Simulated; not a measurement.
Ac LXX, 20 electrons, occupied as [Ar] 3d2. All-electron calculation, Dirac Kohn-Sham, exchange-only PBE, spin-unpolarised, spherical densities, finite nucleus; open shells fill j = l - 1/2 first; Fermi nuclear charge, rms radius 5.6697 fm. Program: a radial shooting solver on a logarithmic mesh with Libxc functionals.

Normalised radial functions P(r) = r R(r) (large component), r in bohr:

r            3s1/2   3d3/2
0.0008699   0.4921  0.0002
0.00108     0.5672  0.0003
0.00134     0.6498  0.0005
0.001663    0.7388  0.0008
0.002064    0.8320  0.0013
0.002541    0.9221  0.0021
0.003154    1.0102  0.0034
0.003914    1.0841  0.0057
0.004858    1.1314  0.0095
0.006029    1.1359  0.0158
0.007483    1.0777  0.0265
0.009287    0.9348  0.0443
0.01153     0.6863  0.0740
0.01431     0.3194  0.1225
0.01775    -0.1601  0.2003
0.02204    -0.7143  0.3223
0.02735    -1.2599  0.5067
0.03367    -1.6526  0.7614
0.04179    -1.7592  1.1193
0.05186    -1.4064  1.5679
0.06437    -0.5375  2.0680
0.07989     0.7131  2.5312
0.09915     1.9896  2.8256
0.1231      2.8237  2.8149
0.1527      2.8877  2.4353
0.1895      2.2388  1.7696
0.2352      1.3028  1.0365
0.292       0.5480  0.4649
0.3624      0.1567  0.1495
0.4497      0.0281  0.0318

3s1/2: eigenvalue -9696.7 eV, 2 radial nodes at r = 0.0166, 0.0710 bohr, <r> = 0.147 bohr, 90 % of the charge inside 0.215 bohr. 3d3/2: eigenvalue -8222.8 eV, 0 radial nodes, <r> = 0.130 bohr, 90 % of the charge inside 0.199 bohr.

Timing: the calculation behind this took 0.05 s of wall time on one thread (processor not recorded).
